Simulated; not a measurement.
The gradient vanishes at this geometry of BH2(SiH3).

```xyz
7

B      0.2191     0.0000    -1.1811
Si    -0.1998     0.0000     0.7845
H     -1.6523     0.0000     1.1422
H      0.4400    -1.2059     1.4115
H      0.4400     1.2059     1.4115
H     -0.6181     0.0000    -2.0424
H      1.3712     0.0000    -1.5263
```
Charge 0, spin multiplicity 1.

### Question
Minimum or saddle, according to PBE-D3(BJ)/def2-TZVP, restricted as run?

### Answer
First-order saddle, 97i cm⁻¹. Vibrational wavenumbers (cm⁻¹): 97i, 403, 416, 622, 721, 839, 882, 897, 933, 1134, 2131, 2134, 2167, 2531, 2617. The lowest imaginary mode moves mainly H6, H7, H4, H5. Stepping along it and relaxing lowers the energy by 0.09 kcal/mol: the bonds are kept, in a shape that is trigonal planar (that point against this one: another conformation, H–B–Si–H torsions 28/29/88/155/156° against 0/58/122/180°), and the point group is then Cs (minimum). The finite-difference Hessian keeps the D3 coordination weights fixed.
